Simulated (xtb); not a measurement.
H6Al2O6, singlet, at a GFN2-xTB geometry (such geometries of metal compounds can be far from the true shape). Base run: GFN2-xTB run with xtb.

Input for xtb:
```
$ xtb mol.xyz --gfn 2 --json

# file mol.xyz
14

Al     1.35687364     0.10069769     0.03531370
Al    -1.35687364    -0.10069769    -0.03531370
O     -0.09048847     1.20743213     0.03386192
H     -0.16160947     2.15643458     0.06047628
O      2.01487826     0.10750758     1.55086135
H      2.79264014     0.15094617     2.08034506
O      2.30547994     0.20976127    -1.31868341
H      2.27973047     0.23429382    -2.26226327
O      0.09048847    -1.20743213    -0.03386192
H      0.16160947    -2.15643458    -0.06047628
O     -2.30547994    -0.20976127     1.31868341
H     -2.27973047    -0.23429382     2.26226327
O     -2.01487826    -0.10750758    -1.55086135
H     -2.79264014    -0.15094617    -2.08034506
```

Each row names what was changed in the base input (with any setting that the change needs).

| change | ΔE vs base (kcal/mol) | HOMO-LUMO gap (eV) | SCF cycles |
|---|---|---|---|
| base | 0.000 | 6.89 | 12 |
| alpb = dmf | (withheld) | (withheld) | 12 |
| acc = 30 | 0.000 | 6.89 | 10 |
| etemp = 3000 | 0.000 | 6.89 | 12 |
| acc = 0.1 | 0.000 | 6.89 | 14 |

Problem. What belongs in the gaps?

Solution. 
- alpb = dmf, ΔE vs base (kcal/mol): -30.23
- alpb = dmf, HOMO-LUMO gap (eV): 6.93

ALPB and GBSA are two models with their own fitted parameters for each solvent, which aren't always the measured dielectric constant.
